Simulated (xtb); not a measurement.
xtb input (GFN1-xTB):

```bash
xtb mol.xyz --gfn 1 --sp --chrg 0 --uhf 0
```
mol.xyz:
```
4

As     0.00033660     0.00016035     0.07075368
H     -0.77588161    -1.00630342    -0.77234040
H     -0.48756954     1.16924784    -0.77864239
H      1.25234329    -0.16823587    -0.78388871
```

Output:

```
-----------------------------------------------------------
     |                   =====================                   |
     |                           x T B                           |
     |                   =====================                   |
     |                         S. Grimme                         |
     |          Mulliken Center for Theoretical Chemistry        |
     |                    University of Bonn                     |
      -----------------------------------------------------------

   xtb is free software: you can redistribute it and/or modify it under
   the terms of the GNU Lesser General Public License as published by
   the Free Software Foundation, either version 3 of the License, or
   (at your option) any later version.

   xtb is distributed in the hope that it will be useful,
   but WITHOUT ANY WARRANTY; without even the implied warranty of
   MERCHANTABILITY or FITNESS FOR A PARTICULAR PURPOSE.  See the
   GNU Lesser General Public License for more details.

   Cite this work as:
   * C. Bannwarth, E. Caldeweyher, S. Ehlert, A. Hansen, P. Pracht,
     J. Seibert, S. Spicher, S. Grimme, WIREs Comput. Mol. Sci., 2020, 11,
     e01493. DOI: 10.1002/wcms.1493

   for GFN2-xTB:
   * C. Bannwarth, S. Ehlert and S. Grimme., J. Chem. Theory Comput., 2019,
     15, 1652-1671. DOI: 10.1021/acs.jctc.8b01176
   for GFN1-xTB:
   * S. Grimme, C. Bannwarth, P. Shushkov, J. Chem. Theory Comput., 2017,
     13, 1989-2009. DOI: 10.1021/acs.jctc.7b00118
   for GFN0-xTB:
   * P. Pracht, E. Caldeweyher, S. Ehlert, S. Grimme, ChemRxiv, 2019, preprint.
     DOI: 10.26434/chemrxiv.8326202.v1
   for GFN-FF:
   * S. Spicher and S. Grimme, Angew. Chem. Int. Ed., 2020, 59, 15665-15673.
     DOI: 10.1002/anie.202004239

   for ALPB and GBSA implicit solvation:
   * S. Ehlert, M. Stahn, S. Spicher, S. Grimme, J. Chem. Theory Comput.,
     2021, 17, 4250-4261. DOI: 10.1021/acs.jctc.1c00471

   for ddCOSMO and CPCM-X implicit solvation:
   * M. Stahn, S. Ehlert, S. Grimme, J. Phys. Chem. A,
     2023, XX, XXXX-XXXX. DOI: 10.1021/acs.jpca.3c04382

   for DFT-D4:
   * E. Caldeweyher, C. Bannwarth and S. Grimme, J. Chem. Phys., 2017,
     147, 034112. DOI: 10.1063/1.4993215
   * E. Caldeweyher, S. Ehlert, A. Hansen, H. Neugebauer, S. Spicher,
     C. Bannwarth and S. Grimme, J. Chem. Phys., 2019, 150, 154122.
     DOI: 10.1063/1.5090222
   * E. Caldeweyher, J.-M. Mewes, S. Ehlert and S. Grimme, Phys. Chem. Chem. Phys.
     2020, 22, 8499-8512. DOI: 10.1039/D0CP00502A

   for sTDA-xTB:
   * S. Grimme and C. Bannwarth, J. Chem. Phys., 2016, 145, 054103.
     DOI: 10.1063/1.4959605

   in the mass-spec context:
   * V. Asgeirsson, C. Bauer and S. Grimme, Chem. Sci., 2017, 8, 4879.
     DOI: 10.1039/c7sc00601b
   * J. Koopman and S. Grimme, ACS Omega 2019, 4, 12, 15120-15133.
     DOI: 10.1021/acsomega.9b02011

   for metadynamics refer to:
   * S. Grimme, J. Chem. Theory Comput., 2019, 155, 2847-2862
     DOI: 10.1021/acs.jctc.9b00143

   for SPH calculations refer to:
   * S. Spicher and S. Grimme, J. Chem. Theory Comput., 2021, 17, 1701-1714
     DOI: 10.1021/acs.jctc.0c01306

   for ONIOM refer to:
   * C. Plett, A. Katbashev, S. Ehlert, S. Grimme, M. Bursch,
     Phys. Chem. Chem. Phys., 2023, 25, 17860-17868. DOI: 10.1039/D3CP02178E

   for DIPRO refer to:
   * J. Kohn, N. Gildemeister, S. Grimme, D. Fazzi, A. Hansen,
     J. Chem. Phys., 2023, just accepted.

   for PTB refer to:
   * S. Grimme, M. Mueller, A. Hansen, J. Chem. Phys., 2023, 158, 124111.
     DOI: 10.1063/5.0137838

   with help from (in alphabetical order)
   P. Atkinson, C. Bannwarth, F. Bohle, G. Brandenburg, E. Caldeweyher
   M. Checinski, S. Dohm, S. Ehlert, S. Ehrlich, I. Gerasimov, C. Hölzer
   A. Katbashev, J. Kohn, J. Koopman, C. Lavigne, S. Lehtola, F. März, M. Müller,
   F. Musil, H. Neugebauer, J. Pisarek, C. Plett, P. Pracht, F. Pultar,
   J. Seibert, P. Shushkov, S. Spicher, M. Stahn, M. Steiner, T. Strunk,
   J. Stückrath, T. Rose, and J. Unsleber

   ID    Z sym.   atoms
    1   33 As     1
    2    1 H      2-4

           -------------------------------------------------
          |                Calculation Setup                |
           -------------------------------------------------

           -------------------------------------------------
          |                 G F N 1 - x T B                 |
           -------------------------------------------------

        Reference                      10.1021/acs.jctc.7b00118
      * Hamiltonian:
        H0-scaling (s, p, d)           1.850000    2.250000    2.000000
        zeta-weighting                 0.000000
      * Dispersion:
        s8                             2.400000
        a1                             0.630000
        a2                             5.000000
        s9                             0.000000
      * Repulsion:
        kExp                           1.500000
        rExp                           1.000000
      * Coulomb:
        alpha                          2.000000
        third order                    atomic
        anisotropic                    false
      * Halogen bond correction:
        rad-scale                      1.300000
        damping                        0.440000

          ...................................................
          :                      SETUP                      :
          :.................................................:
          :  # basis functions                  16          :
          :  # atomic orbitals                  15          :
          :  # shells                            9          :
          :  # electrons                         8          :
          :  # halogen bonds                     0          :
          :  max. iterations                   250          :
          :  Hamiltonian                  GFN1-xTB          :
          :  restarted?                      false          :
          :  GBSA solvation                  false          :
          :  PC potential                    false          :
          :  electronic temp.          300.0000000     K    :
          :  accuracy                    1.0000000          :
          :  -> integral cutoff          0.2500000E+02      :
          :  -> integral neglect         0.1000000E-07      :
          :  -> SCF convergence          0.1000000E-05 Eh   :
          :  -> wf. convergence          0.2000000E-04 e    :
          :  Broyden damping             0.4000000          :
          :  net charge                          0          :
          :  unpaired electrons                  0          :
          ...................................................

 iter      E             dE          RMSdq      gap      omega  full diag
   1     -3.8707270 -0.387073E+01  0.380E+00    6.58       0.0  T
   2     -3.9257569 -0.550298E-01  0.364E+00    6.13       1.0  T
   3     -3.9834651 -0.577082E-01  0.733E-01    6.28       1.0  T
   4     -3.9833853  0.797321E-04  0.217E-01    6.27       1.0  T
   5     -3.9836234 -0.238084E-03  0.628E-03    6.29       8.0  T
   6     -3.9836235 -0.948756E-07  0.351E-03    6.29      14.3  T
   7     -3.9836236 -0.429809E-07  0.488E-07    6.29  100000.0  T
   8     -3.9836236  0.577316E-14  0.175E-07    6.29  100000.0  T

   *** convergence criteria satisfied after 8 iterations ***

         #    Occupation            Energy/Eh            Energy/eV
      -------------------------------------------------------------
         1        2.0000           -0.7099443             -19.3186
         2        2.0000           -0.4746772             -12.9166
         3        2.0000           -0.4746772             -12.9166
         4        2.0000           -0.4230812             -11.5126 (HOMO)
         5                         -0.1920724              -5.2266 (LUMO)
         6                         -0.1920724              -5.2266
         7                         -0.0798920              -2.1740
         8                         -0.0791974              -2.1551
         9                         -0.0791974              -2.1551
       ...                                ...                  ...
        15                          0.7797692              21.2186
      -------------------------------------------------------------
                  HL-Gap            0.2310088 Eh            6.2861 eV
             Fermi-level           -0.3075768 Eh           -8.3696 eV

 SCC (total)                   0 d,  0 h,  0 min,  0.002 sec
 SCC setup                      ...        0 min,  0.000 sec (  3.854%)
 Dispersion                     ...        0 min,  0.000 sec (  1.761%)
 classical contributions        ...        0 min,  0.000 sec (  0.777%)
 integral evaluation            ...        0 min,  0.000 sec ( 24.045%)
 iterations                     ...        0 min,  0.001 sec ( 38.283%)
 molecular gradient             ...        0 min,  0.000 sec ( 25.690%)
 printout                       ...        0 min,  0.000 sec (  5.027%)

         :::::::::::::::::::::::::::::::::::::::::::::::::::::
         ::                     SUMMARY                     ::
         :::::::::::::::::::::::::::::::::::::::::::::::::::::
         :: total energy              -3.971140128202 Eh    ::
         :: gradient norm              0.021769587508 Eh/a0 ::
         :: HOMO-LUMO gap              6.286068274572 eV    ::
         ::.................................................::
         :: SCC energy                -3.983623564802 Eh    ::
         :: -> electrostatic           0.001522662344 Eh    ::
         :: repulsion energy           0.013010759043 Eh    ::
         :: dispersion energy         -0.000527322443 Eh    ::
         :: halogen bond corr.         0.000000000000 Eh    ::
         :: add. restraining           0.000000000000 Eh    ::
         :: total charge               0.000000000000 e     ::
         :::::::::::::::::::::::::::::::::::::::::::::::::::::

           -------------------------------------------------
          |                Property Printout                |
           -------------------------------------------------

    * Orbital Energies and Occupations

         #    Occupation            Energy/Eh            Energy/eV
      -------------------------------------------------------------
         1        2.0000           -0.7099443             -19.3186
         2        2.0000           -0.4746772             -12.9166
         3        2.0000           -0.4746772             -12.9166
         4        2.0000           -0.4230812             -11.5126 (HOMO)
         5                         -0.1920724              -5.2266 (LUMO)
         6                         -0.1920724              -5.2266
         7                         -0.0798920              -2.1740
         8                         -0.0791974              -2.1551
         9                         -0.0791974              -2.1551
        10                         -0.0681692              -1.8550
        11                         -0.0681692              -1.8550
        12                         -0.0636371              -1.7317
        13                          0.2794611               7.6045
        14                          0.7797692              21.2186
        15                          0.7797692              21.2186
      -------------------------------------------------------------
                  HL-Gap            0.2310088 Eh            6.2861 eV
             Fermi-level           -0.3075768 Eh           -8.3696 eV

  Mulliken/CM5 charges         n(s)   n(p)   n(d)
     1As    0.07603 -0.09841   1.802  3.057  0.065
     2H    -0.02534  0.03280   1.025  0.000  0.000
     3H    -0.02534  0.03280   1.025  0.000  0.000
     4H    -0.02534  0.03280   1.025  0.000  0.000

Wiberg/Mayer (AO) data.
largest (>0.10) Wiberg bond orders for each atom
Note: The following floating-point exceptions are signalling: IEEE_DENORMAL
normal termination of xtb

 ---------------------------------------------------------------------------
     #   Z sym  total        # sym  WBO       # sym  WBO       # sym  WBO
 ---------------------------------------------------------------------------
     1  33 As   2.981 --     4 H    0.994     2 H    0.994     3 H    0.994
     2   1 H    1.000 --     1 As   0.994
     3   1 H    1.000 --     1 As   0.994
     4   1 H    1.000 --     1 As   0.994
 ---------------------------------------------------------------------------

Topologies differ in total number of bonds
Writing topology from bond orders to xtbtopo.mol

 dipole moment from electron density (au)
     X       Y       Z
  -0.0006  -0.0003  -0.1250  total (Debye):    0.318

           -------------------------------------------------
          | TOTAL ENERGY               -3.971140128202 Eh   |
          | GRADIENT NORM               0.021769587508 Eh/α |
          | HOMO-LUMO GAP               6.286068274572 eV   |
           -------------------------------------------------

------------------------------------------------------------------------
------------------------------------------------------------------------
 total:
 SCF:
```
